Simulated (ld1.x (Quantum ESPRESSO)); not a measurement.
Plane-wave convergence, TM potential for Fr

* Element: francium (Fr)
* Generator: ld1.x (Quantum ESPRESSO) 7.5
* Type: norm-conserving Troullier–Martins (Kleinman–Bylander form)
* Functional: PBE
* Relativity: fully relativistic
* Frozen core: [Xe] 4f14 5d10
* Valence charge: 9
* Reference configuration: 6s2 6p6 7s1 7p0
* Partial waves: 6s (bound): rc 2.85 bohr; 6p (bound): rc 2.70 bohr; 6d channel at 0.2 Ry: rc 2.30 bohr; 5f channel at 0.1 Ry: rc 2.65 bohr
* Local potential: all-electron potential smoothed inside 2.80 bohr (lloc = -2)
* Core correction: a·sin(br)/r model core, default radius (core density twice the valence density)

Open shells are filled in proportion to 2j + 1 (rel_dist='average').

Occupied shells without a wave of their own: 7s. They enter only through the test configuration that unscreens the potential, and ld1.x also counts them in the model core charge.

The pseudo-atom Hamiltonian at the reference potential is diagonalised in spherical Bessel functions j_l(qr) that vanish at 20 bohr, with q² up to the cutoff. All-electron valence levels (Ry): 6s -2.0766, 7s -0.1596, 6p1/2 -1.1431, 7p1/2 -0.0557, 6p3/2 -0.8087, 7p3/2 -0.0410.

Task: How do the lowest levels (Ry) of each channel move with the cutoff, and are there ghosts?

Result:

```csv
cutoff (Ry),s #1,s #2,p1/2 #1,p1/2 #2,p3/2 #1,p3/2 #2,p3/2 #3,d3/2 #1,d3/2 #2,d5/2 #1,f5/2 #1,f5/2 #2,f7/2 #1,Σ f·Δε (mRy)
8,-2.0676,-0.2135,-1.1354,-0.0542,-0.7965,-0.0402,0.0661,-0.0167,0.0628,-0.0100,0.0781,0.1922,0.0781,82.3
10,-2.0738,-0.2137,-1.1359,-0.0542,-0.8004,-0.0402,0.0661,-0.0167,0.0627,-0.0101,0.0781,0.1921,0.0781,53.2
12,-2.0752,-0.2137,-1.1384,-0.0542,-0.8049,-0.0402,0.0661,-0.0168,0.0627,-0.0102,0.0780,0.1919,0.0780,27.3
15,-2.0753,-0.2137,-1.1420,-0.0544,-0.8079,-0.0402,0.0661,-0.0169,0.0626,-0.0105,0.0780,0.1916,0.0780,8.2
18,-2.0759,-0.2137,-1.1427,-0.0544,-0.8081,-0.0403,0.0661,-0.0172,0.0624,-0.0113,0.0780,0.1913,0.0780,4.5
21,-2.0764,-0.2137,-1.1428,-0.0544,-0.8081,-0.0403,0.0661,-0.0175,0.0622,-0.0118,0.0780,0.1911,0.0780,3.2
25,-2.0766,-0.2137,-1.1429,-0.0544,-0.8084,-0.0403,0.0661,-0.0176,0.0621,-0.0121,0.0780,0.1908,0.0780,1.5
30,-2.0766,-0.2137,-1.1430,-0.0544,-0.8086,-0.0403,0.0661,-0.0177,0.0620,-0.0123,0.0779,0.1906,0.0780,0.4
35,-2.0766,-0.2137,-1.1431,-0.0544,-0.8086,-0.0403,0.0661,-0.0177,0.0620,-0.0123,0.0779,0.1906,0.0780,0.1
40,-2.0766,-0.2137,-1.1431,-0.0544,-0.8086,-0.0403,0.0661,-0.0178,0.0620,-0.0123,0.0779,0.1906,0.0780,0.1
400,-2.0766,-0.2137,-1.1431,-0.0544,-0.8086,-0.0403,0.0661,-0.0178,0.0620,-0.0123,0.0779,0.1906,0.0779,0.0
```

Result: no extra level below or beside the all-electron valence levels (s, p1/2, p3/2, d3/2, d5/2, f5/2, f7/2 tested); 10 mRy is reached at 15 Ry and 1 mRy at 30 Ry.

The potential misses its own reference levels by up to 0.7 eV. ld1.x takes every shell without a wave as core, so the model core holds the 7s electrons as well and exchange and correlation see them twice. This cancels in the reference configuration, but the file is broken for other ones, and its errors say nothing about a proper core correction. 1 of 5 tests not solved or not reliable.

Run time: the run behind this needed 5.8 s of wall time on one thread (processor not recorded).
